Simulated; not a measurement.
Task: Np XLVII, configuration [Kr] 4d10 4f1. Method: Dirac Kohn-Sham, PBE, spin-unpolarised, spherical densities, finite nucleus; open shells fill j = l - 1/2 first; Fermi nuclear charge, rms radius 5.7436 fm; computed with a radial shooting solver on a logarithmic mesh with Libxc functionals.

Spin-orbit splittings of the eigenvalues, e(l+1/2) - e(l-1/2), with zeta = 2 splitting/(2l+1) and mean radii in bohr:

shell  occ.  splitting (eV)  zeta (eV)  <r> j=l-1/2  <r> j=l+1/2
2p        6               ?          ?      0.04494      0.05531
3p        6           946.9      631.3       0.1351       0.1531
3d       10           191.3      76.53       0.1320       0.1373
4p        6           291.5      194.3       0.2931       0.3219
4d       10           57.88      23.15       0.3106       0.3185
4f        1           17.54      5.013       0.2903       0.2938

Estimate the 2p splitting.

Result: 4038 eV (zeta = 2692 eV).

Cost: the calculation behind this needed 0.12 s on one thread (processor not recorded).
